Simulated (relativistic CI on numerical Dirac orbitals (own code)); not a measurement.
**What each ingredient does to the levels of Th89+**

Base calculation: Dirac-Coulomb-Breit CI, separate exchange-only KLI orbitals for each configuration, model QED (radiative potential, 1s self-energy scaled to tabulated hydrogen-like ionisation energies).

Configuration list: 1s, 2s, 2p, 3s, 3p, 3d, 4s, 4p, 4d, 4f, 5s, 5p, 5d, 5f, 5g, 6s, 6p, 6d. Levels of other configurations are missing.

Variants: (1) QED terms removed; (2) non-relativistic limit. Shifts of the energy above 1s 2S_1/2, in eV, for the lowest level and the first level of each name with at least 55 % of one term (blank where a level changes its place among those of its configuration and J or its character, or is not in the variant):

```csv
Level,Base,Δ(1),Δ(2)
1s 2S_1/2,0,0,0
2p 2P°_1/2,92819,+236,-10179
2s 2S_1/2,92883,+198,-10241
2p 2P°_3/2,96923,+235,-14283
3p 2P°_1/2,111316,+243,-13369
3s 2S_1/2,111335,+232,-13388
3d 2D_3/2,112538,+245,-14591
3p 2P°_3/2,112540,+242,-14594
3d 2D_5/2,112855,+245,-14909
4p 2P°_1/2,117607,+244,-14303
4s 2S_1/2,117615,+240,-14311
4d 2D_3/2,118116,+245,-14812
4p 2P°_3/2,118117,+244,-14813
4f 2F°_5/2,118251,+245,-14947
4d 2D_5/2,118251,+245,-14947
4f 2F°_7/2,118315,+245,-15011
5p 2P°_1/2,120444,+245,-14660
5s 2S_1/2,120448,+242,-14664
5d 2D_3/2,120701,+245,-14918
5p 2P°_3/2,120702,+245,-14918
5f 2F°_5/2,120770,+245,-14987
5d 2D_5/2,120771,+245,-14987
```

Cost: 3 timed runs behind this took 0.24 to 2 s of wall time each, on one thread (processor not recorded).
